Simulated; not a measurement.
Po, configuration [Hg] 6p4. Calculated with a radial shooting solver on a logarithmic mesh with Libxc functionals: scalar-relativistic Kohn-Sham, PBE, spin-polarised, spherical densities, point nucleus; open shells are filled with parallel spins first (spin-orbit coupling, left out, can overturn this in heavy ions).

Unscreened Slater integrals over Kohn-Sham orbitals (cm^-1). They are taken over the spin-up orbitals.

F0(6p,6p): 70934
F2(6p,6p): 37850
F0(6p,6s): 80256
G1(6p,6s): 47676
F0(6p,5d): 88895
F2(6p,5d): 26115
G1(6p,5d): 9314.5
G3(6p,5d): 7964.9
F0(6s,6s): 95907
F0(6s,5d): 114320
G2(6s,5d): 22435
F0(5d,5d): 168210
F2(5d,5d): 88201
F4(5d,5d): 59130

Derived for the open shells (J is the average intra-shell exchange parameter used in DFT+U). 6p: J = F2/5 = 7570 cm^-1.

Run time: the run behind this took 0.44 s on one thread (processor not recorded).
